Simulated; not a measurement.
Reactions of C2H6FIn, SMILES `[CH3][InH][CH2]F`.

Computed with an electronic-structure code on PBE0-D4/def2-TZVP structures; ΔE is electronic, products minus reactants. CCSD(T)/CBS is the MP2 limit (def2-TZVPP, def2-QZVPP) plus CCSD(T) − MP2 in def2-TZVPP, frozen cores. This one scheme is used for every species. Elements past krypton have def2 core potentials. For I, In, Sn outer-core shells are correlated without core-valence functions, which leaves a few kJ/mol of doubt a bond. Each species was taken in one conformer, which may not be the lowest.

(1) Order these by ΔE at CCSD(T)/CBS, lowest first. (Estimate.)
A. `[CH3][InH][CH2]F` + `O[CH2][SnH3]` → `[CH3][InH][CH2]O` + `F[CH2][SnH3]`
B. `[CH3][InH][CH2]F` + `[Cl][SnH2][I]` → `F[CH2][InH][I]` + `[CH3][SnH2][Cl]`
C. `[CH3][InH][CH2]F` + `C=C(F)[NH][SnH3]` → `C=[C](F)[InH][CH3]` + `FC[NH][SnH3]`
D. `[CH3][InH][CH2]F` + SiH₄ → `[CH3][InH][CH2][SiH3]` + H–F
E. `[CH3][InH][CH2]F` + `CNC#CCF` → `C[NH][InH][CH3]` + `FCC#CCF`
F. `[CH3][InH][CH2]F` + `NB(N)O` → `NB(O)NCF` + `[CH3][InH2]`
G. `[CH3][InH][CH2]F` + `CSS` → `[CH3][InH][CH3]` + `FCSS`
H. `[CH3][InH][CH2]F` + `OB(F)O[SiH3]` → `[CH3][InH][O][SiH3]` + `OB(F)CF`

Largest T1 diagnostic: 0.015, for `C[NH][InH][CH3]`.

## Answers

(1) D (-1.35 eV), E (-0.83 eV), B (-0.65 eV), G (-0.29 eV), C (-0.15 eV), F (-0.03 eV), A (+0.05 eV), H (+0.15 eV).

Wall-clock times of runs on species here (2 to 13 atoms): PBE0-D4/def2-TZVPP single point (25 runs), 0.15 to 6.5 s each on 2 to 4 threads; PBE0-D4/def2-TZVP vibrational analysis (19 runs), 1.2 s to 4.2 min each on 2 to 4 threads, plus one NVIDIA H100 GPU for one of the runs. They ran on various AMD EPYC, Arm Neoverse and Intel Xeon processors (where recorded). Some hosts and some GPUs were shared, and the program was a development build.
